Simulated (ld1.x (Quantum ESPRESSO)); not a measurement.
**Logarithmic derivatives: lead, TM**

lead (Pb), norm-conserving Troullier–Martins (Kleinman–Bylander form), made with ld1.x (Quantum ESPRESSO) 7.5 (PBE, non-relativistic). Core [Xe] 4f14 5d10, reference 6s1.5 6p2.5. Waves: 6p (bound): rc 2.64 bohr; 6s (bound): rc 1.84 bohr. Local part: the s channel. Core correction: none.

The phase is arctan(r·u′/u) with u = r·R(r), unwrapped; energies in Ry, scanned from -3 to 5 Ry. A pole is an energy at which the radial function vanishes at the test radius. The pseudo phase is shifted by a multiple of π to meet the all-electron one at the reference energy, and phase errors are pseudo minus all-electron; the curves can meet again beyond the range given. Levels narrower than the energy grid can be missing from the lists of poles.

```csv
channel,radius (bohr),reference energy (Ry),"poles, all-electron","poles, pseudo",unbroken range about the reference energy with phases within 0.05 rad,phase error 1 Ry above the reference energy (rad)
s,2.86,-0.72,0.51,"0.45, 3.89",below 1.5,-0.007
p,2.86,-0.29,1.55,1.49,below 3.3,-0.004
```

Phases in the p channel:

```tsv
E (Ry)	all-electron	pseudo
-3.00	1.337	1.335
-2.52	1.306	1.305
-2.04	1.262	1.260
-1.56	1.187	1.185
-1.08	1.037	1.035
-0.60	0.601	0.600
-0.12	-0.619	-0.620
0.36	-1.245	-1.248
0.84	-1.442	-1.447
1.32	-1.538	-1.545
1.80	-1.601	-1.611
2.28	-1.652	-1.667
2.76	-1.703	-1.727
3.24	-1.764	-1.809
3.72	-1.855	-1.956
4.20	-2.029	-2.362
4.68	-2.516	-3.604
```

Cost: the run behind this took 1.4 s on one thread (processor not recorded).
